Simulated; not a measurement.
The numbers below are computed, except where a source is named.
Species: Bk III. Configuration: [Xe] 4f14 5d10 5f9 6s1.75 6p6 7p0.25 (fractional occupations, a model configuration).

Level of theory: Dirac Kohn-Sham, LDA (Slater exchange, Perdew-Wang correlation), spin-unpolarised, spherical densities, finite nucleus; open shells are shared between the two j in proportion to 2j + 1; Fermi nuclear charge, rms radius 5.82 fm (estimated from 0.836 A^(1/3) + 0.57 fm) (a radial shooting solver on a logarithmic mesh with Libxc functionals).

Energy parts (hartree):
total: -32182.1137
kinetic: 40561.7662
electron-nucleus: -84098.4527
Hartree: 11867.0162
exchange-correlation: -512.4435

Orbitals (lengths in bohr, moments of r in powers of bohr; <r^-3> diverges for s and p1/2; r(max) is where P^2 peaks):
orbital	occ.	eigenvalue (hartree)	r(max)	<r>	<r^-3>
1s1/2	2	-4836.955	0.007368	0.01261	-
2s1/2	2	-922.5500	0.04474	0.05206	-
2p1/2	2	-892.7146	0.03138	0.04178	-
2p3/2	4	-709.3012	0.04099	0.05271	42880
3s1/2	2	-237.1863	0.1267	0.1359	-
3p1/2	2	-223.2557	0.1167	0.1271	-
3p3/2	4	-180.4154	0.1357	0.1467	10880
3d3/2	4	-158.2056	0.1038	0.1261	1949
3d5/2	6	-149.7795	0.1088	0.1318	1451
4s1/2	2	-62.62707	0.2811	0.2939	-
4p1/2	2	-56.18866	0.2763	0.2910	-
4p3/2	4	-44.71399	0.3125	0.3290	2957
4d3/2	4	-34.44155	0.2994	0.3235	503.1
4d5/2	6	-32.37109	0.3095	0.3346	363.7
4f5/2	6	-18.82580	0.2596	0.3190	92.83
4f7/2	8	-18.26235	0.2640	0.3244	86.23
5s1/2	2	-14.65268	0.5752	0.6017	-
5p1/2	2	-12.03561	0.5881	0.6214	-
5p3/2	4	-9.13071	0.6616	0.7022	744.3
5d3/2	4	-5.28180	0.7051	0.7741	107.1
5d5/2	6	-4.84982	0.7286	0.8023	76.01
5f5/2	3.85714	-0.74191	0.8899	1.194	9.568
5f7/2	5.14286	-0.68707	0.9086	1.235	8.563
6s1/2	1.75	-2.57444	1.213	1.329	-
6p1/2	2	-1.80336	1.317	1.480	-
6p3/2	4	-1.34640	1.528	1.738	109.7
6d3/2	0	-0.54601	2.092	2.569	7.470
6d5/2	0	-0.51684	2.198	2.694	5.063
7s1/2	0	-0.59264	2.962	3.301	-
7p1/2	0.0833333	-0.43731	3.504	3.924	-
7p3/2	0.166667	-0.37814	4.058	4.463	15.24

The highest occupied level is 7p3/2 at -10.290 eV. The configuration is held as typed, so some empty levels lie below it. Summed over all electrons, <r^2> = 58.85 bohr^2, which gives a Langevin (diamagnetic) susceptibility term of -46.6 x 10^-6 cm^3/mol.

Timing: the calculation behind this took 0.3 s of wall time on one thread of Arm Neoverse N1. The host was shared, so the time is rough.
